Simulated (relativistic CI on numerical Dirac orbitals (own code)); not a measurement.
Ds51+: sensitivity of the levels to the model

Base calculation: Dirac-Coulomb-Breit CI, KLI orbitals optimised for each configuration, model QED, unscaled Slater integrals.

Configurations in the expansion (outside the closed core [Ar] 3d10): 4s2 4p6 4d10 4f13, 4s2 4p6 4d9 4f14, 4s2 4p6 4d10 4f12 5s, 4s2 4p6 4d10 4f11 5s2, 4s2 4p6 4d10 4f12 5p, 4s2 4p5 4d10 4f14, 4s2 4p6 4d10 4f11 5s 5p, 4s2 4p6 4d9 4f13 5s, 4s2 4p6 4d10 4f12 5d, 4s2 4p6 4d9 4f12 5s2, 4s2 4p6 4d10 4f11 5s 5d, 4s2 4p6 4d8 4f14 5s, 4s 4p6 4d10 4f14, 4s2 4p6 4d10 4f12 5f, 4s2 4p6 4d9 4f13 5p, 4s2 4p6 4d8 4f14 5p. Levels of other configurations are missing.

The lowest level and the first level of each name with at least 55 % of one term (blank where a level has no safe partner in the second run):

```
                        Level  Base (eV)  Shift (eV)
    4s2 4p6 4d10 4f13 2F°_7/2      0.000       0.000
    4s2 4p6 4d10 4f13 2F°_5/2     34.337     -34.337
 4s2 4p6 4d10 4f12 5s 4H_13/2    403.348    +400.328
 4s2 4p6 4d10 4f12 5s 2H_11/2    405.556            
  4s2 4p6 4d10 4f12 5s 4F_9/2    405.796            
 4s2 4p6 4d10 4f12 5s 4H_11/2    437.655            
  4s2 4p6 4d10 4f12 5s 4H_9/2    437.685            
  4s2 4p6 4d10 4f12 5s 4F_7/2    439.890    +366.828
  4s2 4p6 4d10 4f12 5s 4F_5/2    441.369            
  4s2 4p6 4d10 4f12 5s 4P_5/2    448.056            
 4s2 4p6 4d10 4f12 5s 2I_13/2    449.677    +368.689
 4s2 4p6 4d10 4f12 5s 2I_11/2    449.864    +368.502
  4s2 4p6 4d10 4f12 5s 4P_3/2    452.717    +365.365
  4s2 4p6 4d10 4f12 5s 2P_1/2    454.237    +366.247
  4s2 4p6 4d10 4f12 5s 4H_7/2    472.769            
      4s2 4p6 4d9 4f14 2D_5/2    509.436     -41.376
4s2 4p6 4d10 4f12 5p 4G°_11/2    513.061    +371.059
 4s2 4p6 4d10 4f12 5p 2P°_1/2    537.054            
4s2 4p6 4d10 4f12 5p 2K°_13/2    559.295            
4s2 4p6 4d10 4f12 5p 2H°_11/2    560.071            
      4s2 4p6 4d9 4f14 2D_3/2    626.782    -158.721
4s2 4p6 4d10 4f12 5p 4I°_15/2    769.547    +117.797
```

At this charge energies of transitions that change n are usually good to better than 1 %, and those within a shell (Δn = 0) to a few per cent.

Problem. One thing was changed in a second run, which moved the levels as shown. Which?
A. one mean potential for all configurations
B. configuration mixing switched off
C. Breit term removed
D. QED terms removed
E. non-relativistic limit

Solution. E. Non-relativistic limit. Without relativity the fine structure collapses and s electrons lose their extra binding.

LS names give the leading component of a level, which can be under half, so a name can repeat, a term be missing and a line seem to break the LS rules.

Timing: of two timed runs behind this, the shorter needed 1.7 s of wall time and the longer 2.6 s, on one thread (processor not recorded).
